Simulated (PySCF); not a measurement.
# Cost of excited-state runs on `CCCC[c+]1cc1`, [C₇H₁₁]+, charge +1

Cartesian coordinates in Å; atom numbers follow the order of the lines, from 1:
```xyz
18

C    -1.5080    1.1017   -0.3278
C    -1.7235   -0.4023   -0.5090
C    -0.4818   -1.1968   -0.9382
C     0.6850   -1.1601    0.0764
C     1.5129    0.0525    0.0618
C     2.1311    1.0701   -0.6388
C     2.3481    0.9522    0.6948
H    -0.8236    1.3319    0.5132
H    -1.1082    1.5735   -1.2457
H    -2.4595    1.6078   -0.0912
H    -2.1266   -0.8353    0.4256
H    -2.5019   -0.5688   -1.2747
H    -0.7560   -2.2568   -1.0682
H    -0.1175   -0.8515   -1.9241
H     0.3553   -1.3637    1.1101
H     1.4110   -1.9663   -0.1718
H     2.3183    1.6010   -1.5753
H     2.8324    1.3161    1.6045
```

Total charge +1.

PySCF with density fitting, on 1 thread of an AMD EPYC 7R43 64-Core, shared host. Command: `OMP_NUM_THREADS=1 python excited_run.py task.json out`

**Question.** How long does this run take, and how much memory?
- excited-state relaxation, B3LYP/def2-SV(P); state S1; TDDFT; grid level 1; writes grids

**Answer.** 
```tsv
run	level	basis functions	wall time	peak memory (GiB)
excited-state relaxation	B3LYP/def2-SV(P)	120	8.2 min	0.77
```
Times from a shared host are rough.
